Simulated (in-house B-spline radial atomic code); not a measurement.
Successive ionisation energies of francium; each step leads to the configuration of the next row (after the last: [Kr] 4d10 4f14 5s2 5p4). NIST's values go from ground level to ground level; the uncertainty of those that are theory runs from under 0.1 % in few-electron ions to several per cent in heavy many-electron ones. Computed with an all-electron radial atomic-structure program (B-spline basis): non-relativistic Hartree-Fock, average of the configuration, point nuclei.

This level leaves out relativity, spin-orbit splitting included, which matters for heavy ions.

| ion | configuration | ionisation energy (eV) | tabulated value (eV) | computed minus tabulated (eV) | highest orbital | largest mean radius (bohr) |
| --- | --- | --- | --- | --- | --- | --- |
| Fr12+ | [Xe] 4f14 5d7 | 251.2 | 245 | 6.2 | 5d | 0.94983 |
| Fr13+ | [Xe] 4f14 5d6 | ? | ? | ? | ? | ? |
| Fr14+ | [Xe] 4f14 5d5 | 298.6 | 293 | 5.6 | 5d | 0.92506 |
| Fr15+ | [Xe] 4f14 5d4 | 323.0 | 324 | -1.0 | 5d | 0.91347 |
| Fr16+ | [Xe] 4f14 5d3 | 347.8 | 349 | -1.2 | 5d | 0.90236 |
| Fr17+ | [Xe] 4f14 5d2 | 373.1 | 375 | -1.9 | 5d | 0.89168 |
| Fr18+ | [Xe] 4f14 5d1 | 398.8 | 400 | -1.2 | 5d | 0.88138 |
| Fr19+ | [Xe] 4f14 | ? | ? | ? | ? | ? |
| Fr20+ | [Kr] 4d10 4f14 5s2 5p5 | 534.7 | 560 | -25.3 | 5p | 0.80588 |

(1) Fill in the row of Fr13+.

(2) Fill in the row of Fr19+.

Answers

(1) ionisation energy (eV): 274.7; tabulated value (eV): 269; computed minus tabulated (eV): 5.7; highest orbital: 5d; largest mean radius (bohr): 0.93715.

(2) ionisation energy (eV): 506.9; tabulated value (eV): 530; computed minus tabulated (eV): -23.1; highest orbital: 5p; largest mean radius (bohr): 0.81312.

Timing: 10 timed runs behind this took 0.07 to 0.14 s of wall time each (median 0.12 s), on one thread (processor not recorded).
